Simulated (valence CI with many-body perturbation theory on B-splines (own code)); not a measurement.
**E1 line list for Md⁸⁸⁺**

Computed by configuration interaction combined with many-body perturbation theory (CI+MBPT): three valence electrons over a frozen Dirac-Fock core [Ne], radial functions for each j: 11 s, 11 p, 9 d, 7 f, 5 g, 2 h, 1 i, with the one-electron correlation potential Σ1, the two-electron term Σ2, the three-electron term Σ3, Breit, model QED; selected CI, second order for the rest (own B-spline code, finite nucleus).

No measured spectrum was set against this ion. As an estimate, large intervals hold to a few tenths of a per cent, small ones and those within an open d or f shell to about a per cent.

Lines 101 to 150 of 277 in falling wavelength, among levels below 4865.7 eV, chosen from the strongest by gf and those to the six lowest levels. Wavelengths and rates use the calculated energies. Electric multipoles are in the length gauge, E1 and E2 with the static RPA response of the core. Weak lines are less certain than strong ones. Lines between different terms over intervals too small for the method are left out, as are lines whose strength nearly cancels. The highest levels of a list are the least certain.

Levels are named by their leading jj configuration (3d3/2^4 stands for four electrons in 3d with j = 3/2), which in mixed levels can hold well under half, so a name can repeat and another be missing. Letters in brackets count levels of one name in rising energy.

```csv
λ vac (nm),Upper,Lower,A (s⁻¹),log gf,Branch %
1.715,(3s 3p1/2 3d5/2) J=5/2 [b],(3s 3p1/2 3p3/2) J=3/2 [a],5.30e+09,-2.85,0.4
1.706,(3s 3p1/2 3d5/2) J=3/2,(3s 3p1/2 3p3/2) J=3/2 [a],1.30e+11,-1.65,4.4
1.393,(3p1/2^2 3d3/2) J=3/2,(3s^2 3p3/2) J=3/2,2.30e+08,-4.57,0.1
0.8699,(3s^2 3p3/2) J=3/2,(3s 3p1/2^2) J=1/2,2.09e+10,-3.02,46.8
0.6366,(3s 3p1/2 3p3/2) J=3/2 [a],(3s^2 3p1/2) J=1/2,3.39e+11,-2.08,92.8
0.6362,(3s 3p3/2 3d3/2) J=5/2 [b],(3s^2 3d3/2) J=3/2,3.19e+12,-0.94,4.7
0.6360,(3p1/2 3p3/2 3d3/2) J=3/2 [a],(3s 3p1/2 3d3/2) J=1/2,2.30e+12,-1.25,6.4
0.6341,(3s 3p3/2 3d5/2) J=5/2 [a],(3s^2 3d5/2) J=5/2,7.20e+12,-0.58,78.6
0.6340,(3p1/2 3p3/2 3d5/2) J=7/2 [a],(3s 3p1/2 3d5/2) J=5/2 [b],2.23e+12,-0.97,7.2
0.6314,(3s 3p3/2^2) J=5/2,(3s^2 3p3/2) J=3/2,1.40e+13,-0.30,99.4
0.6312,(3p1/2 3p3/2^2) J=3/2,(3s 3p1/2 3p3/2) J=1/2,1.85e+13,-0.36,45.6
0.6306,(3s 3p3/2 3d5/2) J=7/2 [a],(3s^2 3d5/2) J=5/2,1.10e+12,-1.28,34.2
0.6300,(3p1/2 3p3/2 3d5/2) J=3/2 [a],(3s 3p1/2 3d5/2) J=3/2,1.51e+13,-0.44,59.8
0.6290,(3p1/2 3p3/2 3d5/2) J=7/2 [a],(3s 3p1/2 3d5/2) J=7/2,3.26e+12,-0.81,10.6
0.6289,(3s 3p1/2 3d3/2) J=3/2 [a],(3s 3p1/2^2) J=1/2,9.72e+10,-2.64,73.8
0.6289,(3s 3p3/2 3d3/2) J=5/2 [a],(3s 3p1/2 3p3/2) J=3/2 [b],8.53e+12,-0.52,52.3
0.6286,(3p1/2 3p3/2 3d3/2) J=5/2 [b],(3s 3p1/2 3d3/2) J=3/2 [b],2.02e+13,-0.14,36.3
0.6281,(3s 3p3/2 3d5/2) J=3/2 [a],(3s^2 3d5/2) J=5/2,4.78e+12,-0.95,67.3
0.6278,(3p1/2 3p3/2 3d5/2) J=5/2 [a],(3s 3p1/2 3d5/2) J=5/2 [b],1.00e+13,-0.45,62.0
0.6272,(3p1/2 3p3/2 3d5/2) J=9/2,(3s 3p1/2 3d5/2) J=7/2,1.17e+13,-0.16,97.5
0.6266,(3p1/2 3p3/2 3d3/2) J=5/2 [a],(3s 3p1/2 3d3/2) J=5/2,5.47e+12,-0.71,27.4
0.6260,(3p1/2 3d3/2^2) J=5/2,(3p1/2^2 3d3/2) J=3/2,9.94e+12,-0.46,98.0
0.6253,(3s 3p3/2 3d3/2) J=3/2 [a],(3s 3p1/2 3p3/2) J=1/2,2.35e+12,-1.26,3.4
0.6237,(3p1/2 3p3/2^2) J=3/2,(3s 3p1/2 3p3/2) J=3/2 [b],4.26e+12,-1.00,10.5
0.6232,(3s 3p3/2 3d3/2) J=3/2 [b],(3s^2 3d3/2) J=3/2,1.60e+13,-0.43,16.3
0.6229,(3p1/2 3p3/2 3d5/2) J=5/2 [a],(3s 3p1/2 3d5/2) J=7/2,2.90e+12,-1.00,17.9
0.6223,(3p1/2 3p3/2 3d5/2) J=5/2 [b],(3s 3p1/2 3d5/2) J=3/2,7.94e+12,-0.56,23.3
0.6221,(3s 3p3/2 3d3/2) J=5/2 [a],(3s 3p1/2 3p3/2) J=5/2,1.32e+12,-1.34,8.1
0.6221,(3p1/2 3p3/2 3d3/2) J=3/2 [a],(3s 3p1/2 3d3/2) J=5/2,1.03e+13,-0.62,28.6
0.6215,(3p1/2 3p3/2 3d5/2) J=7/2 [a],(3s 3p1/2 3d5/2) J=5/2 [a],2.51e+13,0.07,81.3
0.6210,(3p1/2 3p3/2 3d5/2) J=5/2 [b],(3s 3p1/2 3d5/2) J=5/2 [b],4.49e+12,-0.81,13.2
0.6209,(3p1/2 3p3/2 3d3/2) J=1/2 [a],(3p1/2^2 3p3/2) J=3/2,4.56e+12,-1.28,10.3
0.6207,(3s 3p1/2 3p3/2) J=3/2 [b],(3s^2 3p1/2) J=1/2,6.74e+12,-0.81,99.1
0.6206,(3s 3p3/2 3d5/2) J=7/2 [b],(3s^2 3d5/2) J=5/2,5.29e+13,0.39,97.8
0.6199,(3p1/2 3p3/2 3d3/2) J=1/2 [b],(3s 3p1/2 3d3/2) J=1/2,7.96e+12,-1.04,18.8
0.6189,(3s 3p3/2 3d3/2) J=1/2 [a],(3s 3p1/2 3p3/2) J=3/2 [b],6.61e+11,-2.12,1.9
0.6188,(3p1/2^2 3p3/2) J=3/2,(3s 3p1/2^2) J=1/2,3.96e+12,-1.04,94.3
0.6186,(3p1/2 3p3/2 3d5/2) J=1/2,(3s 3p1/2 3d5/2) J=3/2,6.06e+12,-1.16,70.8
0.6183,(3s 3d3/2 3d5/2) J=5/2 [a],(3s 3p1/2 3d5/2) J=3/2,1.63e+12,-1.25,4.1
0.6183,(3s 3p3/2 3d3/2) J=5/2 [c],(3s^2 3d3/2) J=3/2,9.71e+13,0.52,82.0
0.6181,(3p1/2 3p3/2 3d3/2) J=7/2,(3s 3p1/2 3d3/2) J=5/2,3.93e+13,0.26,99.2
0.6179,(3s 3p3/2 3d3/2) J=3/2 [a],(3s 3p1/2 3p3/2) J=3/2 [b],4.28e+12,-1.01,6.1
0.6170,(3p1/2 3p3/2 3d3/2) J=5/2 [a],(3s 3p1/2 3d3/2) J=3/2 [a],1.42e+13,-0.31,71.0
0.6170,(3p1/2 3p3/2^2) J=3/2,(3s 3p1/2 3p3/2) J=5/2,9.92e+12,-0.64,24.5
0.6164,(3p1/2 3p3/2 3d5/2) J=3/2 [a],(3s 3p1/2 3d5/2) J=5/2 [a],7.00e+12,-0.80,27.6
0.6163,(3p1/2 3p3/2 3d5/2) J=5/2 [b],(3s 3p1/2 3d5/2) J=7/2,7.50e+12,-0.59,22.0
0.6149,(3p1/2 3p3/2^2) J=1/2,(3s 3p1/2 3p3/2) J=3/2 [b],4.37e+13,-0.30,95.0
0.6146,(3p1/2 3p3/2 3d5/2) J=3/2 [b],(3s 3p1/2 3d5/2) J=5/2 [b],1.71e+13,-0.41,52.9
0.6142,(3s 3p3/2 3d3/2) J=1/2 [b],(3s^2 3d3/2) J=3/2,7.22e+13,-0.09,57.1
0.6139,(3s 3d3/2 3d5/2) J=3/2 [a],(3s 3p1/2 3d5/2) J=5/2 [b],2.34e+12,-1.28,6.9
```

The calculation behind this took 82 s on one thread of Arm Neoverse V2. The host was shared with other jobs.
